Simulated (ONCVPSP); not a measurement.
## Building the ONCV potential for Cs (LDA (Perdew-Wang 92), scalar-relativistic).

ONCVPSP 4.0.1 was run on this input:

```
# ATOM AND REFERENCE CONFIGURATION
# atsym  z   nc   nv     iexc    psfile
  Cs 55.00    9    3  -001012      upf
#
#   n    l    f
    1    0    2.00
    2    0    2.00
    2    1    6.00
    3    0    2.00
    3    1    6.00
    3    2   10.00
    4    0    2.00
    4    1    6.00
    4    2   10.00
    5    0    2.00
    5    1    6.00
    6    0    1.00
#
# PSEUDOPOTENTIAL AND OPTIMIZATION
# lmax
    2
#
#   l,   rc,      ep,       ncon, nbas, qcut
    0    3.00    0.00    4    7    5.00
    1    3.25    0.00    5    9    4.60
    2    2.85    0.43    5    8    3.20
#
# LOCAL POTENTIAL
# lloc, lpopt,  rc(5),   dvloc0
    4    5    2.40    0.00
#
# VANDERBILT-KLEINMAN-BYLANDER PROJECTORs
# l, nproj, debl
    0    2    2.30
    1    2    3.90
    2    2    2.10
#
# MODEL CORE CHARGE
# icmod, fcfact, rcfact
    2    0.75    1.00
#
# LOG DERIVATIVE ANALYSIS
# epsh1, epsh2, depsh
   -2.00    5.00    0.02
#
# OUTPUT GRID
# rlmax, drl
    6.00    0.01
#
# TEST CONFIGURATIONS
# ncnf
    4
# nvcnf
#   n    l    f
    3
    5    0    2.00
    5    1    6.00
    6    0    0.00
#
    3
    5    0    2.00
    5    1    6.00
    6    0    0.50
#
    4
    5    0    2.00
    5    1    6.00
    6    0    0.00
    6    1    1.00
#
    3
    5    0    1.00
    5    1    6.00
    6    0    1.00
#
```

Command:

```bash
oncvpsp.x < Cs.dat > Cs.out
```

The program printed (shortened: citation, most of the input echo, consistency checks and plot data are left out):

```
ONCVPSP  (Optimized Norm-Conservinng Vanderbilt PSeudopotential)
scalar-relativistic version 4.0.1

#   n    l    f        energy (Ha)
    1    0    2.00    -1.3142146E+03
    2    0    2.00    -2.0618591E+02
    2    1    6.00    -1.8505683E+02
    3    0    2.00    -4.2846961E+01
    3    1    6.00    -3.6046863E+01
    3    2   10.00    -2.6037979E+01
    4    0    2.00    -8.0746372E+00
    4    1    6.00    -5.8977603E+00
    4    2   10.00    -2.7288668E+00
    5    0    2.00    -9.8849528E-01
    5    1    6.00    -5.0001456E-01
    6    0    1.00    -8.1769114E-02

Reference configufation results
  iterations    26
  all-electron total energy (Ha)   -7.78083353D+03

Begin loop to  construct optimized pseudo wave functions
and semi-local pseudopoentials for all angular momenta

Calculating optimized projector #   1

 for l=   0

    Fraction of norm inside rc  0.968363
    Optimizing pswf for qcut=   5.00 a_B^-1,  ecut=  12.51 Ha
    Residual kinetic energy error=  3.14D-08 Ha

    Energy error per electron        Cutoff
         Ha          eV             Ha
         0.01000     0.27211        4.11
         0.00100     0.02721        6.46
         0.00010     0.00272        8.19
         0.00001     0.00027        9.53

Calculating optimized projector #   2

 for l=   0

    Fraction of norm inside rc  0.066093
    Optimizing pswf for qcut=   5.00 a_B^-1,  ecut=  12.51 Ha
    Residual kinetic energy error=  1.68D-08 Ha

    Energy error per electron        Cutoff
         Ha          eV             Ha
         0.01000     0.27211        1.41
         0.00100     0.02721        5.38
         0.00010     0.00272        7.60
         0.00001     0.00027        9.23

   Wellstate for l =  1  n =  9
     eigenvalue =   3.4000
     asymptotic potential =   3.9000
     half-point radius =  5.3235

Calculating optimized projector #   1

 for l=   1

    Fraction of norm inside rc  0.923353
    Optimizing pswf for qcut=   4.60 a_B^-1,  ecut=  10.59 Ha
    Residual kinetic energy error=  3.25D-07 Ha

    Energy error per electron        Cutoff
         Ha          eV             Ha
         0.01000     0.27211        2.80
         0.00100     0.02721        3.78
         0.00010     0.00272        6.26
         0.00001     0.00027        8.44

Calculating optimized projector #   2

 for l=   1

    Fraction of norm inside rc  0.177183
    Optimizing pswf for qcut=   4.60 a_B^-1,  ecut=  10.59 Ha
    Residual kinetic energy error=  3.30D-05 Ha

    Energy error per electron        Cutoff
         Ha          eV             Ha
         0.01000     0.27211        6.17
         0.00100     0.02721        7.64
         0.00010     0.00272        9.32
         0.00001     0.00027       20.66

WARNING wellstate: moderately localized bound state found for n= 5 l=  2
WARNING scattering state with energy  0.05000000
WARNING will be used for the first projector

   Wellstate for l =  2  n =  5
     eigenvalue =   0.0500
     asymptotic potential =   0.5500
     half-point radius =  5.4909

   Wellstate for l =  2  n =  7
     eigenvalue =   2.1500
     asymptotic potential =   2.6500
     half-point radius =  4.4465

Calculating optimized projector #   1

 for l=   2

    Fraction of norm inside rc  0.446635
    Optimizing pswf for qcut=   3.20 a_B^-1,  ecut=   5.11 Ha
    Residual kinetic energy error=  1.76D-04 Ha

    Energy error per electron        Cutoff
         Ha          eV             Ha
         0.01000     0.27211        2.94
         0.00100     0.02721        4.23
         0.00010     0.00272        5.50
         0.00001     0.00027        9.64

Calculating optimized projector #   2

 for l=   2

    Fraction of norm inside rc  0.251144
    Optimizing pswf for qcut=   3.20 a_B^-1,  ecut=   5.11 Ha
    Residual kinetic energy error=  5.23D-03 Ha

    Energy error per electron        Cutoff
         Ha          eV             Ha
         0.01000     0.27211        4.84
         0.00100     0.02721        5.54
         0.00010     0.00272       10.63
         0.00001     0.00027       18.43

Construct Vanderbilt / Kleinmman-Bylander projectors

B matrix Hermiticity error, ll=   0
   1   2    3.9928E-05

  Orthonormal projector coefficients  3.2131E+00  4.2602E-01

B matrix Hermiticity error, ll=   1
   1   2   -2.1412E-04

  Orthonormal projector coefficients  2.1786E+00  3.7944E-01

B matrix Hermiticity error, ll=   2
   1   2   -9.3229E-05

  Orthonormal projector coefficients  1.2157E+00  1.7528E-01

Model core correction analysis
  based on d2Exc/dn_idn_j

d2excae - all-electron derivatives

   -2.213277D-02   -1.916015D-02   -1.554707D-03
   -1.916017D-02   -1.941746D-02   -3.266945D-03
   -1.554471D-03   -3.264987D-03   -2.938842D-02

d2excps - pseudofunction derivatives with no core correction

   -3.282237D-02   -2.468722D-02   -2.314609D-03
   -2.468818D-02   -2.298929D-02   -3.635292D-03
   -2.314603D-03   -3.633364D-03   -2.944288D-02

rms 2nd derivative error    4.589389E-03

amplitude prefactor, scale prefactor
   23.2896    1.0563

d2excps - pseudofunction derivatives with core correction

   -2.041805D-02   -1.848913D-02   -1.480760D-03
   -1.848902D-02   -1.944977D-02   -3.239807D-03
   -1.480511D-03   -3.237848D-03   -2.938477D-02

rms 2nd derivative error    6.544237E-04

Pseudoatom total energy  -20.712731

Diagnostic tests using Vanderbilt-Kleinman-Bylander pseudopotentials
  1 or more projectors used as specified by nproj input data

   l    rcore       rmatch      e in        delta e   norm test  slope test

   0   3.0152015   3.1067496  -0.9884953   0.0000004   1.0000766   1.0000714
   0   3.0152015   3.1067496  -0.0817691   0.0000003   1.0000115   1.0000093

   1   3.2590430   3.3579946  -0.5000146  -0.0000000   1.0000208   1.0000214
   1   3.2590430   3.3579946   3.3999854   0.0000531   1.0001303   1.0001303

   2   2.8571597   2.9439093   0.0500000   0.0000008   1.0000339   1.0000339
   2   2.8571597   2.9439093   2.1500000   0.0000276   1.0001154   1.0001154

 Testing for bound ghosts
   n   l    E NL Schr. Eq   E Basis Diag.   E Cutoff

   1   0       -0.988495       -0.988495     20.99
   2   0       -0.081769       -0.066404     20.99

   2   1       -0.500015       -0.500014     37.35

   3   2       -0.017565        0.000862     42.07

 Testing for highly-localized positive-energy ghosts
       l    <radius>/rc     E Basis Diag.   E Cutoff

Test configuration 0

   n   l     f        eae           eps        diff
   1   0  2.0000-1314.21457711
   2   0  2.0000 -206.18591215
   2   1  6.0000 -185.05682528
   3   0  2.0000  -42.84696078
   3   1  6.0000  -36.04686273
   3   2 10.0000  -26.03797897
   4   0  2.0000   -8.07463718
   4   1  6.0000   -5.89776035
   4   2 10.0000   -2.72886677
   5   0  2.0000   -0.98849528   -0.98849491    3.68D-07
   5   1  6.0000   -0.50001456   -0.50001460   -4.71D-08
   6   0  1.0000   -0.08176911   -0.08176882    2.94D-07

    Total energies and differences
      AE_ref= -7.78083353D+03  AE_tst= -7.78083353D+03  dif=  0.00D+00
      PS_ref= -2.07127311D+01  PS_tst= -2.07127311D+01  dif= -3.55D-15
      PSP excitation error=  3.55D-15

Test configuration 1

   n   l     f        eae           eps        diff
   1   0  2.0000-1314.41022275
   2   0  2.0000 -206.38152488
   2   1  6.0000 -185.25241274
   3   0  2.0000  -43.04257259
   3   1  6.0000  -36.24246955
   3   2 10.0000  -26.23359294
   4   0  2.0000   -8.27002544
   4   1  6.0000   -6.09310664
   4   2 10.0000   -2.92411655
   5   0  2.0000   -1.18263694   -1.18279797   -1.61D-04
   5   1  6.0000   -0.69195071   -0.69193472    1.60D-05

    Total energies and differences
      AE_ref= -7.78083353D+03  AE_tst= -7.78068665D+03  dif=  1.47D-01
      PS_ref= -2.07127311D+01  PS_tst= -2.05658451D+01  dif=  1.47D-01
      PSP excitation error= -1.03D-05

Test configuration 2

   n   l     f        eae           eps        diff
   1   0  2.0000-1314.30639580
   2   0  2.0000 -206.27771643
   2   1  6.0000 -185.14862049
   3   0  2.0000  -42.93876393
   3   1  6.0000  -36.13866406
   3   2 10.0000  -26.12978292
   4   0  2.0000   -8.16635544
   4   1  6.0000   -5.98946263
   4   2 10.0000   -2.82053165
   5   0  2.0000   -1.07973301   -1.07979443   -6.14D-05
   5   1  6.0000   -0.59045000   -0.59044380    6.20D-06
   6   0  0.5000   -0.14725696   -0.14726053   -3.57D-06

    Total energies and differences
      AE_ref= -7.78083353D+03  AE_tst= -7.78077644D+03  dif=  5.71D-02
      PS_ref= -2.07127311D+01  PS_tst= -2.06556393D+01  dif=  5.71D-02
      PSP excitation error= -2.91D-06

Test configuration 3

   n   l     f        eae           eps        diff
   1   0  2.0000-1314.26198855
   2   0  2.0000 -206.23340388
   2   1  6.0000 -185.10427746
   3   0  2.0000  -42.89453033
   3   1  6.0000  -36.09442571
   3   2 10.0000  -26.08554458
   4   0  2.0000   -8.12214166
   4   1  6.0000   -5.94524332
   4   2 10.0000   -2.77630537
   5   0  2.0000   -1.03553093   -1.03518740    3.44D-04
   5   1  6.0000   -0.54577945   -0.54532775    4.52D-04
   6   1  1.0000   -0.04860617   -0.04864824   -4.21D-05

    Total energies and differences
      AE_ref= -7.78083353D+03  AE_tst= -7.78077937D+03  dif=  5.42D-02
      PS_ref= -2.07127311D+01  PS_tst= -2.06587588D+01  dif=  5.40D-02
      PSP excitation error=  1.83D-04

Test configuration 4

   n   l     f        eae           eps        diff
   1   0  2.0000-1314.65689052
   2   0  2.0000 -206.62514323
   2   1  6.0000 -185.49603235
   3   0  2.0000  -43.28520326
   3   1  6.0000  -36.48506840
   3   2 10.0000  -26.47625595
   4   0  2.0000   -8.50731377
   4   1  6.0000   -6.32937854
   4   2 10.0000   -3.15719863
   5   0  1.0000   -1.36395313   -1.37179673   -7.84D-03
   5   1  6.0000   -0.85050447   -0.85290128   -2.40D-03
   6   0  1.0000   -0.28097962   -0.28137455   -3.95D-04

    Total energies and differences
      AE_ref= -7.78083353D+03  AE_tst= -7.77966171D+03  dif=  1.17D+00
      PS_ref= -2.07127311D+01  PS_tst= -1.95370940D+01  dif=  1.18D+00
      PSP excitation error= -3.83D-03
```

The run took about 5.7 s on one core of a shared server CPU.
